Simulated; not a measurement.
W(NH)2(OMe)2 (C₂H₈N₂O₂W), 15 atoms. Hardware: 4 threads of Arm Neoverse V2 on a shared host.

In the def2 sets W takes a core potential; there is no spin–orbit coupling. Correlated methods freeze 6 core orbitals; core or outer-core shells of W are correlated, in sets that lack core-valence functions.

How many basis functions does each of these runs have, and roughly what does it cost? CAM-B3LYP-D4/def2-TZVP, charge 0 singlet, energy, from earlier orbitals; PBE-D4/def2-SVP, charge 0 singlet, energy with a search over starts; PBE0-D4/def2-TZVP, charge 0 triplet at the geometry of the charge 0 singlet, energy; r2SCANh-D4/def2-TZVPD, charge -1 doublet at the geometry of the charge 0 singlet, energy, from earlier orbitals; r2SCANh-D4/def2-TZVPD, charge 0 singlet, energy, from earlier orbitals; CCSD(T)/def2-SVP, charge 0 singlet, energy, from earlier orbitals; MP2/def2-TZVP, charge 0 singlet, energy, from earlier orbitals; PBE-D4/def2-SVP, charge 0 singlet, relaxation, 7 steps; PBE0-D4/def2-TZVP, charge 0 singlet, energy, from earlier orbitals; PBE-D4/def2-TZVPD, charge 0 singlet, energy, from earlier orbitals; PBE0-D4/def2-TZVPD, charge 0 singlet, energy, from earlier orbitals; r2SCAN-D4/def2-TZVP, charge 0 singlet, energy, from earlier orbitals.

Other jobs shared the machine, so times can vary by a factor of up to 3. A dash marks memory too small to be measured apart from the calling script's.

```tsv
run	functions	fitting or Cholesky vectors	wall time	peak host memory (GiB)
PBE-D4/def2-SVP, charge 0 singlet, energy with a search over starts	156	1717	2.4 s	–
PBE0-D4/def2-TZVP, charge 0 singlet, energy, from earlier orbitals	274	1724	5.5 s	0.85
PBE-D4/def2-TZVPD, charge 0 singlet, energy, from earlier orbitals	343	1828	5.5 s	–
CAM-B3LYP-D4/def2-TZVP, charge 0 singlet, energy, from earlier orbitals	274	1704	6 s	0.97
r2SCAN-D4/def2-TZVP, charge 0 singlet, energy, from earlier orbitals	274	1648	6 s	–
MP2/def2-TZVP, charge 0 singlet, energy, from earlier orbitals	274	1978	6 s	0.79
PBE0-D4/def2-TZVPD, charge 0 singlet, energy, from earlier orbitals	343	1898	8 s	1.2
PBE-D4/def2-SVP, charge 0 singlet, relaxation, 7 steps	156	1717	12 s	–
r2SCANh-D4/def2-TZVPD, charge 0 singlet, energy, from earlier orbitals	343	1828	13 s	1.2
PBE0-D4/def2-TZVP, charge 0 triplet at the geometry of the charge 0 singlet, energy	274	1724	16 s	1.1
r2SCANh-D4/def2-TZVPD, charge -1 doublet at the geometry of the charge 0 singlet, energy, from earlier orbitals	343	1828	39 s	1.8
CCSD(T)/def2-SVP, charge 0 singlet, energy, from earlier orbitals	156	1571	80 s	1.9
```
